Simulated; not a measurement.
`COCOC(C)=O` + `BO` → `BOC(C)=O` + `COCO`  (substitution at a C–O bond)

Calculated with an electronic-structure code (gas phase, PBE0-D4/def2-TZVP geometries, no zero-point term in ΔE). CBS: MP2 limit from def2 TZ/QZ plus the TZ coupled-cluster correction, frozen cores. This one scheme is used for every species. DFT in def2-TZVPP. B3LYP here is the variant with VWN-RPA as its local correlation; programs differ in this. One conformer a species, not always the lowest.

```tsv
level	ΔE (kJ/mol)	difference from CCSD(T)/CBS
r2SCAN-D4	35.5	3.3
PBE0-D4	33.4	1.2
B3LYP-D4	33.0	0.8
PBE	32.3	0.1
r2SCAN	34.2	2.0
B3LYP	28.6	-3.6
HF/def2-TZVPP	22.4	-9.8
MP2/def2-TZVPP	34.6	2.4
SCS-MP2/def2-TZVPP	31.8	-0.4
CCSD/def2-TZVPP	30.6	-1.6
CCSD(T)/def2-TZVPP	33.1	0.9
HF/def2-QZVPP	22.1	-10.1
MP2/def2-QZVPP	33.9	1.7
SCS-MP2/def2-QZVPP	31.2	-1.0
HF/CBS(def2)	22.0	-10.2
CCSD/CBS(def2)	29.6	-2.6
CCSD(T)/CBS	32.2	0
```

Largest T1 diagnostic among the species: 0.015.

The D4 term adds +4.4 kJ/mol with B3LYP and +2.8 kJ/mol with PBE0; it sums over pairs of atoms, weighted by their polarisabilities, and B3LYP, whose exchange is more repulsive, gets the larger term. In def2-TZVPP, CCSD(T) changes the Hartree–Fock value by +10.8 kJ/mol (the triples alone add +2.6 kJ/mol) and MP2 changes it by +12.2 kJ/mol.

CCSD(T)/CBS has its own doubt, a few kJ/mol and more with outer-core shells, so smaller differences from it don't rank the levels.

Wall-clock times of runs on species here (5 to 15 atoms): PBE0-D4/def2-TZVPP single point (4 runs), 0.65 to 4.8 s each on 2 to 4 threads, plus one NVIDIA H100 GPU for one of the runs; PBE0-D4/def2-TZVP vibrational analysis (2 runs), 13 to 94 s each on 2 to 4 threads. They ran on AMD EPYC 7R13 or Arm Neoverse V1 (where recorded). Some hosts and some GPUs were shared, and the program was a development build.
